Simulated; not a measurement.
A set of 12 reactions (isomerisation), with CCSD(T)/CBS values in kJ/mol:

```tsv
reaction	ΔE
`CC1=CCCC1` → `C=CCCC=C`	91.0
`N[SiH](Br)CO` → `NC[SiH](O)Br`	-56.7
`Cc1ccccn1` → `N#CC1=CCCC1`	62.4
`F[Si]1([SiH3])[CH2][AlH]1` → `FC[SiH]1[AlH][SiH2]1`	206.8
`[CH3][Ge@H]1[O][C@@H]1F` → `F[CH]1O[CH2][GeH2]1`	65.8
`C[CH2][Sn][F]` → `C=[CH][SnH2][F]`	123.2
`[CH3][SnH2]/[CH]=C\F` → `C=C[CH2][SnH2][F]`	-109.0
`C#CS[SiH3]` → `C#C[SiH2]S`	-76.1
`CC(C)(F)C=O` → `FC1CCOC1`	26.8
`B[SiH2][SiH](C)F` → `FC([SiH3])B[SiH3]`	231.4
`B[SiH](Cl)O[SiH3]` → `BO[SiH]([SiH3])Cl`	-49.2
`O[C@@H]1C[C@@H]1O` → `CO/C=C/O`	8.5
```

Program: an electronic-structure code. Geometries: PBE0-D4/def2-TZVP. ΔE: electronic, gas phase. CBS: MP2 limit from def2 TZ/QZ plus the TZ coupled-cluster correction, frozen cores. Double bonds are as drawn, so ΔE can hold a change between cis and trans. Functionals use def2-TZVPP. B3LYP here is the variant with VWN-RPA as its local correlation; programs differ in this. Elements past krypton have def2 core potentials. For Br, Ge, Sn outer-core shells are correlated without core-valence functions, which leaves a few kJ/mol of doubt a bond. Scalar relativity is left out up to krypton. One conformer a species, not always the lowest. Close contacts that the SMILES don't draw, and that count in the energies: Ge···O 2.46 Å in `F[CH]1O[CH2][GeH2]1`.

**Question.** Give the mean, mean absolute and largest difference (level minus CCSD(T)/CBS, kJ/mol) for: PBE-D4, PBE0-D4, B3LYP-D4, ωB97M-V, B2PLYP, r2SCAN, PBE0, MP2/def2-TZVPP, SCS-MP2/def2-TZVPP, CCSD/def2-TZVPP, MP2/def2-QZVPP, SCS-MP2/def2-QZVPP, HF/CBS(def2), MP2/CBS(def2). (Best estimate.)

**Answer.** The calculation gave: 
| level | mean | mean absolute | largest |
| --- | --- | --- | --- |
| PBE-D4 | 1.0 | 13.1 | -28.1 |
| PBE0-D4 | 2.0 | 12.5 | 22.2 |
| B3LYP-D4 | 1.1 | 8.7 | 23.1 |
| ωB97M-V | 0.5 | 5.1 | -15.3 |
| B2PLYP | 1.4 | 4.6 | 9.7 |
| r2SCAN | 2.9 | 7.4 | 24.8 |
| PBE0 | 1.7 | 11.8 | -23.1 |
| MP2/def2-TZVPP | 4.9 | 5.3 | 13.5 |
| SCS-MP2/def2-TZVPP | 0.9 | 3.8 | -15.3 |
| CCSD/def2-TZVPP | -1.7 | 4.0 | -14.3 |
| MP2/def2-QZVPP | 5.9 | 6.7 | 15.0 |
| SCS-MP2/def2-QZVPP | 1.7 | 4.4 | 11.5 |
| HF/CBS(def2) | -3.1 | 11.1 | -20.2 |
| MP2/CBS(def2) | 6.4 | 7.9 | 16.2 |

The largest T1 diagnostic in the set is 0.015, for `C[CH2][Sn][F]` (customary mark 0.02).

CCSD(T)/CBS is a level of theory with its own doubt, and the functionals carry their triple-zeta basis error, so these figures describe this set and don't rank the functionals.

Wall times of runs on species here (8 to 16 atoms): PBE-D4/def2-TZVPP single point (24 runs), 0.7 to 12 s each on 2 to 4 threads, plus one NVIDIA H100 GPU for 4 of the runs; B97M-V/def2-TZVPP single point (15 runs), 1.8 to 27 s each on 2 to 4 threads, plus one NVIDIA H100 GPU for 4 of the runs; MP2/def2-QZVPP single point (24 runs), 4.2 to 54 s each on 2 to 4 threads, plus one NVIDIA H100 GPU for 6 of the runs; PBE0-D4/def2-TZVP vibrational analysis (15 runs), 35 s to 7.6 min each on 2 to 4 threads, plus one NVIDIA H100 GPU for 4 of the runs. They ran on various AMD EPYC, Arm Neoverse and Intel Xeon processors (where recorded). Some hosts and some GPUs were shared with other jobs. The program was a development build.
